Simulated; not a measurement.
Cost and result for the atomization energy of C$_{3}$H$_{7}$BOZn, SMILES `OB1C[CH2][Zn][CH2]1` (13 atoms, 13 bonds).

Z-matrix (Å, degrees):
```
C
B 1 1.611
Zn 1 2.529 2 68.4
C 1 1.561 2 115.6 3 20.8
H 1 1.096 2 109.1 3 146.4
H 1 1.099 2 106.4 3 -98.9
C 2 1.559 1 120.0 3 30.2
O 2 1.369 1 115.8 3 -143.0
H 4 1.091 1 111.6 2 88.6
H 4 1.088 1 113.8 2 -148.0
H 7 1.088 2 119.7 1 -164.3
H 7 1.097 2 113.9 1 62.3
H 8 0.961 2 112.1 1 -178.8
```

Total charge 0; spin multiplicity 1. For Zn the d shell is correlated and the shells below it are frozen. Scalar relativity is left out up to krypton. The geometry is a stationary point of PBE0-D4/def2-TZVP. It is one conformer, not always the lowest. Program: an electronic-structure code. All runs use 2 threads of an AMD EPYC 7R13 on a shared host and a share of an NVIDIA H100 80 GB. Times are those of one run each, without the atoms' runs, and a repeat can differ threefold. Electronic energies, without spin–orbit coupling; frozen cores. CCSD(T)/CBS adds CCSD(T) − MP2 in def2-TZVPP to the MP2 limit, and its time is that of the two runs behind it. T1 = 0.015. With those shells the extrapolation isn't a true limit. B3LYP takes the VWN-RPA correlation (the form of Gaussian; ORCA's B3LYP/G).

CCSD(T)/CBS is a level of theory with its own doubt, some kJ/mol a heavy atom from the limit and from the frozen cores, so smaller differences don't rank the functionals.

```tsv
level	functions	wall time	atomization (kJ/mol)	difference from CCSD(T)/CBS	per bond
revPBE-D4/def2-TZVPP	317	4.8 s	4942.6	4.3	0.3
BLYP-D4/def2-TZVPP	317	5.5 s	4912.3	-26.0	-2.0
r2SCAN-D4/def2-TZVPP (with forces)	317	7 s	4997.9	59.6	4.6
CCSD(T)/def2-SVP	136	7 s	4731.7	-206.6	-15.9
B3LYP-D4/def2-TZVPP (with forces)	317	7.5 s	4928.0	-10.3	-0.8
B2PLYP/def2-TZVPP	317	7.5 s	4894.6	-43.7	-3.4
r2SCANh-D4/def2-TZVPP	317	9.5 s	4968.3	30.0	2.3
CAM-B3LYP-D4/def2-TZVPP	317	11 s	4962.7	24.4	1.9
MP2/def2-QZVPP	595	12 s	5011.8	73.5	5.7
ωB97X-V/def2-TZVPP	317	14 s	4957.0	18.7	1.4
ωB97M-V/def2-TZVPP (with forces)	317	16 s	4967.0	28.7	2.2
CCSD(T)/def2-TZVPP	317	17 s	4830.0	-108.3	-8.3
CCSD(T)/CBS(def2)	–	29 s	4938.3	0.0	0.0
```

From r2SCAN to r2SCAN0 (25 % exact exchange), in def2-TZVPP and without D4, the atomization energy moves by −72.6 kJ/mol: exact exchange takes away binding that semilocal exchange gives to molecules. The D4 term adds +47.1 kJ/mol with B3LYP and +24.6 kJ/mol with PBE0; it sums over pairs of atoms, weighted by their polarisabilities, and B3LYP, whose exchange is more repulsive, gets the larger term. In def2-TZVPP, CCSD(T) changes the Hartree–Fock value by +1196.7 kJ/mol (the triples alone add +80.5 kJ/mol) and MP2 changes it by +1314.1 kJ/mol; breaking electron pairs costs correlation energy, which Hartree–Fock lacks.
